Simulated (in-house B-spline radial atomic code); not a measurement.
Inner levels of bohrium as electrons are removed. A shift is the extra binding of the orbital against the neutral atom ([Rn] 5f14 6d5 7s2). Computed with a radial B-spline atomic code at the basis-set limit: non-relativistic Hartree-Fock, average of the configuration, point nuclei.

For ions that NIST doesn't list, the configuration is carried over from the isoelectronic series.

This level leaves out relativity, spin-orbit splitting included, which matters for heavy ions.

```csv
ion,configuration,shift of 1s (eV),shift of 4d (eV),shift of 3d (eV),radius of 1s (bohr),radius of 4d (bohr),radius of 3d (bohr),Σ<r²> (bohr²),change of density at nucleus (bohr⁻³)
Bh56+,[Kr] 4d10 4f5,2763.09,2413.96,2699.92,0.014117,0.26822,0.11652,2.219,-658.09
Bh57+,[Kr] 4d10 4f4,2874.06,2500.94,2810.15,0.014117,0.26685,0.11642,2.1342,-559.34
Bh58+,[Kr] 4d10 4f3,2986.42,2588.71,2921.62,0.014117,0.26548,0.11632,2.0514,-458.6
Bh59+,[Kr] 4d10 4f2,3100.15,2677.28,3034.34,0.014117,0.26413,0.11621,1.9707,-355.84
Bh60+,[Kr] 4d10 4f1,3215.27,2766.65,3148.3,0.014117,0.26278,0.1161,1.892,-251.07
Bh61+,[Kr] 4d10,3331.77,2856.8,3263.48,0.014118,0.26145,0.11599,1.8152,-144.3
Bh62+,[Kr] 4d9,3454.26,2944.43,3372.37,0.014118,0.26018,0.11599,1.7257,-19.207
Bh63+,[Kr] 4d8,3577.91,3032.64,3482.13,0.014118,0.25904,0.11588,1.6377,107.62
Bh64+,[Kr] 4d7,3702.7,3121.44,3592.74,0.014118,0.25791,0.11576,1.5512,236.14
Bh65+,[Kr] 4d6,3828.64,3210.83,3704.2,0.014118,0.25679,0.11564,1.4661,366.38
Bh66+,[Kr] 4d5,3955.73,3300.8,3816.51,0.014118,0.25568,0.11552,1.3824,498.33
Bh67+,[Kr] 4d4,4083.97,3391.36,3929.66,0.014118,0.25457,0.1154,1.3001,632.01
```

Run times: 13 timed runs behind this needed 0.04 to 0.12 s of wall time each (median 0.07 s), on one thread (processor not recorded).
